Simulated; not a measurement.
Input (SVWN5/def2-TZVPD):

Input:
```yaml
crystal:
  periodic: [false, false, false]
  atoms:
    - {symbol: C, position_ang: [-2.15051529, -0.70918121, 0.29098480]}
    - {symbol: C, position_ang: [-1.87170548, 0.75913227, -0.03077603]}
    - {symbol: C, position_ang: [-0.43558243, 1.15140417, 0.32917867]}
    - {symbol: C, position_ang: [0.57871723, 0.23178405, -0.35043661]}
    - {symbol: C, position_ang: [0.30350860, -1.23725288, -0.03016704]}
    - {symbol: C, position_ang: [-1.13375546, -1.62583717, -0.38956698]}
    - {symbol: S, position_ang: [2.31147556, 0.71460805, 0.00399976]}
    - {symbol: H, position_ang: [-2.09819836, -0.85616435, 1.37562076]}
    - {symbol: H, position_ang: [-3.16526300, -0.97752610, -0.01236378]}
    - {symbol: H, position_ang: [-2.03365905, 0.93121711, -1.10070858]}
    - {symbol: H, position_ang: [-2.57492357, 1.40679805, 0.49822063]}
    - {symbol: H, position_ang: [-0.23616733, 2.18824736, 0.05498872]}
    - {symbol: H, position_ang: [-0.29994487, 1.08030437, 1.41403277]}
    - {symbol: H, position_ang: [0.50991705, 0.37350519, -1.43399708]}
    - {symbol: H, position_ang: [1.01967918, -1.87050386, -0.55560326]}
    - {symbol: H, position_ang: [0.46688781, -1.39801051, 1.04119909]}
    - {symbol: H, position_ang: [-1.26182439, -1.56326361, -1.47597424]}
    - {symbol: H, position_ang: [-1.31416309, -2.66783458, -0.11476052]}
    - {symbol: H, position_ang: [2.26004756, 0.49920674, 1.33004835]}
basis:
  gaussian:
    orbitals: def2-TZVPD
hamiltonian:
  xc: {name: SVWN5}
magnetization: {spin_polarized: true, initial_magnetization: 2}
```

Output:

```
Functional definition: SVWN5
integrals: 0.53 GiB planned
1949 factors; their error is unknown
0.29 GiB of the device are held for the grids
2.91 GiB of device memory are held for the factors and their scratch space
mean field: 3.80 GiB planned
mean field evaluation 1: about -17124.8233 eV, gradient 7.6e1 eV
mean field evaluation 2: about -16738.9601 eV, gradient 2.5e2 eV
mean field evaluation 4: about -17130.3918 eV, gradient 5.5e1 eV
mean field evaluation 8: about -17154.3097 eV, gradient 6.6e-1 eV
mean field evaluation 16: about -17154.2216 eV, gradient 4.2e-3 eV
mean field evaluation 32: about -17151.1889 eV, gradient 1.4e1 eV
mean field evaluation 64: about -17154.2204 eV, gradient 1.7e-1 eV
mean field evaluation 96: about -17154.2062 eV, gradient 1.5e0 eV
mean field evaluation 128: about -17154.1179 eV, gradient 2.2e0 eV
mean field -17154.22159217 eV, -630.4060159631 hartree, gradient 2.4e-5 eV, S^2 2.001613; 8 other end points of the search recorded, 0 dependent functions left out
reference -17154.22165362 eV, -630.4060182215 hartree; 33, 31 occupied and 343, 345 virtual orbitals, 1949 factors
Total energy: -17154.22165362 eV, -630.4060182215 hartree
```

This state (charge 0, triplet) is run at the relaxed geometry of the species with charge 0 and multiplicity 1, and is a spin state other than that species' own.
